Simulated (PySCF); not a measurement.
A PySCF script (with the pyscf-properties extension) for the NMR shieldings of C5H7ClGaN, on a GFN2-xTB geometry:

```python
import basis_set_exchange as bse
import numpy as np
from pyscf import gto, dft
from pyscf.prop import nmr

atoms = """
C    -1.938271    1.080895   -0.820403
C    -1.036694    0.645811    0.036310
Cl    0.017276    1.787604    0.835962
C    -0.754913   -0.769556    0.419706
C     0.747041   -1.089291    0.249827
C     1.185783   -0.772590   -1.073279
N     1.557005   -0.424783   -2.102365
Ga    1.766790    0.302637    1.405444
H    -2.063640    2.124199   -1.047033
H    -2.584118    0.388492   -1.331171
H    -1.026144   -0.918783    1.474453
H    -1.376886   -1.427166   -0.194684
H     0.926412   -2.152128    0.447856
H     1.561437    0.181920    2.951551
H     3.014508    1.050727    0.878504
"""
names = dict.fromkeys(["C", "Cl", "N", "Ga", "H"], "pcSseg-1")
basis = {el: gto.basis.parse(bse.get_basis(n, elements=[el], fmt="nwchem")) for el, n in names.items()}
mol = gto.M(atom=atoms, basis=basis, charge=0, verbose=0)
mf = dft.RKS(mol, xc="PBE0")
mf.grids.level = 2
mf.grids.alignment = dft.numint.BLKSIZE   # the property module wants whole blocks of grid points
mf.conv_tol = 1e-9
mf.kernel()

calc = nmr.RKS(mf)   # GIAO
C = mf.mo_coeff
Co = C[:, mf.mo_occ > 0]
resp = mf.gen_response(singlet=True, hermi=2)
def vind(x):   # induced exchange potential for any number of trial vectors
    d = np.einsum("pi,xij,qj->xpq", C, 2 * x.reshape(-1, C.shape[1], Co.shape[1]), Co, optimize=True)
    return np.einsum("xpq,pi,qj->xij", resp(d - d.transpose(0, 2, 1)), C, Co, optimize=True).ravel()
mo1, _ = nmr.rhf.solve_mo1(calc, with_cphf=vind)
sigma = calc.kernel(mo1)
for i, s in enumerate(sigma):   # ppm
    w = np.linalg.eigvalsh((s + s.T) / 2)
    print("%2d %-2s iso %8.1f  s11 %8.1f  s22 %8.1f  s33 %8.1f" % (i, mol.atom_pure_symbol(i), w.mean(), *w))
```

**Question.** Give the expected output.

**Answer.** 
```
 0 C  iso     62.5  s11    -46.8  s22     83.0  s33    151.3
 1 C  iso     32.5  s11    -71.5  s22     79.3  s33     89.6
 2 Cl iso    763.0  s11    562.5  s22    672.4  s33   1054.0
 3 C  iso    144.3  s11    127.7  s22    144.7  s33    160.5
 4 C  iso    173.3  s11    163.7  s22    169.0  s33    187.1
 5 C  iso     59.5  s11    -63.9  s22    -50.3  s33    292.6
 6 N  iso    -33.0  s11   -217.7  s22   -156.0  s33    274.7
 7 Ga iso   1407.4  s11   1347.5  s22   1381.0  s33   1493.9
 8 H  iso     25.9  s11     21.9  s22     23.7  s33     32.3
 9 H  iso     25.6  s11     22.1  s22     24.0  s33     30.8
10 H  iso     29.0  s11     25.6  s22     26.1  s33     35.4
11 H  iso     28.7  s11     23.7  s22     27.3  s33     35.1
12 H  iso     29.8  s11     25.0  s22     26.7  s33     37.7
13 H  iso     26.7  s11     20.1  s22     21.8  s33     38.1
14 H  iso     26.6  s11     20.4  s22     21.7  s33     37.6
```

These numbers come from an equivalent density-fitted implementation of the same equations, which agrees with the script to about 0.01 ppm for H and up to a few tenths of a ppm for heavy atoms, so last digits may differ.

Relativistic effects, spin–orbit coupling among them, are left out; they matter for Ga and for the light atoms bonded to it.

Size and cost of the density-fitted run: 202 basis functions, 86 s wall time on 1 thread of an Arm Neoverse N1, shared host; peak memory 0.85 GiB.
